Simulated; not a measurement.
Cost and result up the ladder for Cu(NH3)(SeMe) (CH6CuNSe) (10 atoms). Charge 0, multiplicity 1. Geometry: PBE-D4/def2-SVP.

```xyz
10

Cu    0.7415    0.4374    0.3615
N     2.4253    0.2183   -0.6186
H     2.3935    0.6285   -1.5645
H     2.6932   -0.7709   -0.7360
H     3.2084    0.6764   -0.1277
Se   -1.1400    0.7412    1.5449
C    -2.3886   -0.3330    0.4330
H    -2.4651    0.0702   -0.5944
H    -3.3860   -0.2726    0.9102
H    -2.0822   -1.3953    0.3916
```

The program on 4 threads of Arm Neoverse V1 on a shared host. Times are rough, and most runs start from the orbitals of an earlier one. ωB97X-V/def2-TZVP serves as the yardstick here, not as an exact answer. Differences are given only for rows in sets of like size (and for xTB, whose basis is part of the method), since another set adds its own error. Binding counts from free atoms at the same level (Cu doublet, N quartet, H doublet, Se triplet, C triplet; other spins of the atoms weren't run), without zero-point energy or a counterpoise term.

HSE06 is defined as in plane-wave codes, on full-range PBE exchange. Correlated methods freeze 20 core orbitals; core or outer-core shells of Se are correlated, in sets that lack core-valence functions.

Correlated methods converge slowly with the basis.

| level | functions | wall time | binding energy per atom (eV) | difference from ωB97X-V/def2-TZVP (eV) |
| --- | --- | --- | --- | --- |
| LDA (SPW92)/def2-TZVP | 191 | 1.4 s | 3.80 | 0.49 |
| PBE-D4/def2-SVP | 121 | 1.4 s | 3.42 | – |
| PBE0-D4/def2-SVP | 121 | 2.2 s | 3.33 | – |
| BLYP-D4/def2-TZVP | 191 | 2.8 s | 3.31 | 0.00 |
| PBE-D4/def2-TZVP (with forces) | 191 | 3.1 s | 3.37 | 0.06 |
| PBE-D4/def2-TZVPD | 233 | 3.6 s | 3.38 | 0.06 |
| HSE06-D4/def2-TZVP | 191 | 4.2 s | 3.29 | -0.02 |
| PBE0-D4/def2-TZVP | 191 | 4.3 s | 3.29 | -0.02 |
| r2SCAN-D4/def2-TZVP | 191 | 5.5 s | 3.31 | 0.00 |
| PBE0-D4/def2-TZVPD | 233 | 6 s | 3.29 | -0.02 |
| r2SCAN-D4/def2-TZVPD | 233 | 8 s | 3.32 | 0.01 |
| ωB97X-V/def2-TZVP | 191 | 10 s | 3.31 | 0.00 |
| B97M-V/def2-TZVP | 191 | 12 s | 3.29 | -0.02 |
| CCSD(T)/def2-TZVP | 191 | 2 min | 3.17 | -0.14 |
